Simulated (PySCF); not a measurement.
The PySCF input:
```python
from pyscf import gto, scf

mol = gto.M(
    atom='''
C    -0.339373    1.313737    0.315027
N    -0.115686   -0.163166    0.452359
C     1.278238   -0.475928    0.271468
C    -0.957401   -0.892887   -0.548802
H    -0.062172    1.691800   -0.736200
H     0.172643    1.812488    1.013317
H    -1.375943    1.518117    0.413039
H     1.687675   -0.213332   -0.724429
H     1.410067   -1.570377    0.496327
H     1.819019    0.137801    1.061371
H    -0.691190   -0.653760   -1.574379
H    -0.836438   -1.902509   -0.314600
H    -2.017957   -0.632521   -0.346858
''',
    basis='6-31g',
    charge=0,
    spin=2,
    verbose=3,
)

mf = scf.UHF(mol)
mf.kernel()
g = mf.nuc_grad_method()
grad = g.kernel()
```

Question: What does this run give for the number of basis functions, <S^2>, nuclear repulsion energy, total energy, Mulliken (on the basis functions themselves) charges in atom order, HOMO energy?

Answer: 
* **number of basis functions**: 54
* **<S^2>**: 2.015
* **nuclear repulsion energy**: 137.7188 Eh
* **total energy**: -172.9036 Eh
* **Mulliken (on the basis functions themselves) charges in atom order**: C1 -0.31, N2 -0.23, C3 -0.32, C4 -0.32, H5 0.11, H6 0.15, H7 0.13, H8 0.14, H9 0.13, H10 0.11, H11 0.14, H12 0.14, H13 0.12
* **HOMO energy**: -0.16 eV

These values belong to a triplet (`spin=2`) of trimethylamine, an excited state, since the ground state is a closed-shell singlet. The geometry is distorted, not relaxed. The HOMO is the highest occupied spin-up level. In low triplets of saturated amines this electron is Rydberg-like, and 6-31G has no diffuse functions to hold it, so its level lies too high and depends strongly on the basis. The triplet on which the SCF converged isn't shown to be the lowest one.
